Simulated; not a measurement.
The numbers below are computed, except where a source is named.
Ionisation ladder of osmium, from Os66+ to Os75+. Each ion is in the ground configuration listed by NIST, and IE = E(next ion) - E(this ion), with E = 0 for the bare nucleus. Level of theory: Dirac Kohn-Sham, relativistic LDA (MacDonald-Vosko exchange, VWN5 correlation), spin-unpolarised, spherical densities, finite nucleus; open shells fill j = l - 1/2 first; Fermi nuclear charge, rms radius 5.4126 fm (a radial shooting solver on a logarithmic mesh with Libxc functionals).

[
 {"species": "Os66+", "configuration": "[Ne]", "IE, Delta-SCF (eV)": "16549.1", "-e(HOMO) (eV)": "16375.7", "HOMO": "2p3/2", "IE, NIST (eV)": "16560", "kind": "theory", "error (eV)": "-10.9"},
 {"species": "Os67+", "configuration": "[He] 2s2 2p5", "IE, Delta-SCF (eV)": "16897.3", "-e(HOMO) (eV)": "16722.9", "HOMO": "2p3/2", "IE, NIST (eV)": "16900", "kind": "theory", "error (eV)": "-2.7"},
 {"species": "Os68+", "configuration": "[He] 2s2 2p4", "IE, Delta-SCF (eV)": "17247.3", "-e(HOMO) (eV)": "17072.0", "HOMO": "2p3/2", "IE, NIST (eV)": "17270", "kind": "theory", "error (eV)": "-22.7"},
 {"species": "Os69+", "configuration": "[He] 2s2 2p3", "IE, Delta-SCF (eV)": "17598.6", "-e(HOMO) (eV)": "17422.8", "HOMO": "2p3/2", "IE, NIST (eV)": "17620", "kind": "theory", "error (eV)": "-21.4"},
 {"species": "Os70+", "configuration": "[He] 2s2 2p2", "IE, Delta-SCF (eV)": "19625.5", "-e(HOMO) (eV)": "19425.8", "HOMO": "2p1/2", "IE, NIST (eV)": "19600", "kind": "theory", "error (eV)": "+25.5"},
 {"species": "Os71+", "configuration": "[He] 2s2 2p1", "IE, Delta-SCF (eV)": "20024", "-e(HOMO) (eV)": "19825.1", "HOMO": "2p1/2", "IE, NIST (eV)": "20030", "kind": "theory", "error (eV)": "-5.6"},
 {"species": "Os72+", "configuration": "[He] 2s2", "IE, Delta-SCF (eV)": "20577", "-e(HOMO) (eV)": "20419", "HOMO": "2s1/2", "IE, NIST (eV)": "20570", "kind": "theory", "error (eV)": "+7.2"},
 {"species": "Os73+", "configuration": "[He] 2s1", "IE, Delta-SCF (eV)": "20879", "-e(HOMO) (eV)": "20734", "HOMO": "2s1/2", "IE, NIST (eV)": "20920.6", "kind": "theory", "error (eV)": "-41.8"},
 {"species": "Os74+", "configuration": "[He]", "IE, Delta-SCF (eV)": "83995", "-e(HOMO) (eV)": "83270", "HOMO": "1s1/2", "IE, NIST (eV)": "83976.2", "kind": "theory", "error (eV)": "+18.5"},
 {"species": "Os75+", "configuration": "1s1", "IE, Delta-SCF (eV)": "85390", "-e(HOMO) (eV)": "84715", "HOMO": "1s1/2", "IE, NIST (eV)": "85614.4", "kind": "theory", "error (eV)": "-224.9"}
]

Reference values: NIST Atomic Spectra Database (exp. = measured, semi-emp. = semi-empirical, theory = theoretical value adopted there). The ionisation energy per charge of the ion left behind rises most, in proportion, at Os74+ ([He]), from 282.15 to 1119.9 eV. Spin polarisation and multiplet splitting are left out, so open shells lie too high by an amount that depends on their filling.

Beside tabulated values, note that spin-unpolarised runs miss the spin-polarisation part of the exchange energy of open shells.

Timing: 10 timed runs behind this needed 0.02 to 0.04 s of wall time each (median 0.03 s), on one thread (processor not recorded).
